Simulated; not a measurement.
All-electron atom: Cn0.25+ in [Rn] 5f14 6d7.75 7s2 7p2 (fractional occupations, a model configuration). Calculated with a radial shooting solver on a logarithmic mesh with Libxc functionals: scalar-relativistic Kohn-Sham, PBE, spin-unpolarised, spherical densities, point nucleus.

Normalised radial functions P(r) = r R(r), r in bohr:

r	5d	6s	5f
0.002642	0.0010	0.2011	0.0000
0.0031	0.0016	0.2007	0.0000
0.003638	0.0023	0.1959	0.0000
0.004304	0.0036	0.1849	0.0000
0.005051	0.0054	0.1677	0.0001
0.005927	0.0080	0.1427	0.0001
0.006956	0.0120	0.1090	0.0002
0.008162	0.0178	0.0662	0.0003
0.009656	0.0267	0.0117	0.0005
0.01133	0.0391	-0.0479	0.0009
0.0133	0.0566	-0.1118	0.0016
0.0156	0.0812	-0.1753	0.0028
0.01831	0.1149	-0.2312	0.0048
0.02166	0.1626	-0.2716	0.0084
0.02542	0.2216	-0.2817	0.0141
0.02983	0.2949	-0.2539	0.0234
0.03501	0.3811	-0.1818	0.0382
0.04108	0.4749	-0.0661	0.0610
0.0486	0.5699	0.0888	0.0974
0.05703	0.6387	0.2405	0.1478
0.06692	0.6616	0.3559	0.2174
0.07853	0.6109	0.3908	0.3081
0.09216	0.4628	0.3111	0.4184
0.1082	0.2095	0.1137	0.5401
0.1279	-0.1466	-0.1718	0.6615
0.1501	-0.5093	-0.4216	0.7431
0.1762	-0.7991	-0.5340	0.7573
0.2068	-0.9100	-0.4252	0.6707
0.2426	-0.7631	-0.0978	0.4619
0.287	-0.3228	0.3535	0.1157
0.3368	0.2802	0.6816	-0.2960
0.3953	0.8999	0.7242	-0.7189
0.4638	1.3602	0.4151	-1.0714
0.5443	1.5432	-0.1477	-1.2838
0.6439	1.4282	-0.7741	-1.3228
0.7556	1.1213	-1.1789	-1.2029
0.8867	0.7553	-1.2873	-0.9826
1.041	0.4364	-1.1298	-0.7249
1.221	0.2147	-0.8264	-0.4830
1.445	0.0846	-0.4952	-0.2815
1.695	0.0286	-0.2551	-0.1502
1.989	0.0078	-0.1097	-0.0710
2.334	0.0017	-0.0388	-0.0293
2.74	0.0003	-0.0110	-0.0104
3.215	0.0000	-0.0024	-0.0031
3.803	0.0000	-0.0004	-0.0007
4.463	0.0000	0.0000	-0.0001
5.237	0.0000	0.0000	0.0000
6.146	0.0000	0.0000	0.0000
7.212	0.0000	0.0000	0.0000
8.532	0.0000	0.0000	0.0000
10.01	0.0000	0.0000	0.0000
11.75	0.0000	0.0000	0.0000

5d: eigenvalue -283.33 eV, 2 radial nodes at r = 0.120, 0.314 bohr, <r> = 0.592 bohr, 90 % of the charge inside 0.852 bohr. 6s: eigenvalue -149.02 eV, 5 radial nodes at r = 0.00998, 0.0443, 0.116, 0.252, 0.524 bohr, <r> = 0.921 bohr, 90 % of the charge inside 1.29 bohr. 5f: eigenvalue -84.056 eV, 1 radial node at r = 0.301 bohr, <r> = 0.709 bohr, 90 % of the charge inside 1.07 bohr.

The run behind this took 0.22 s on one thread of Arm Neoverse V2. The host was shared, so the time is rough.
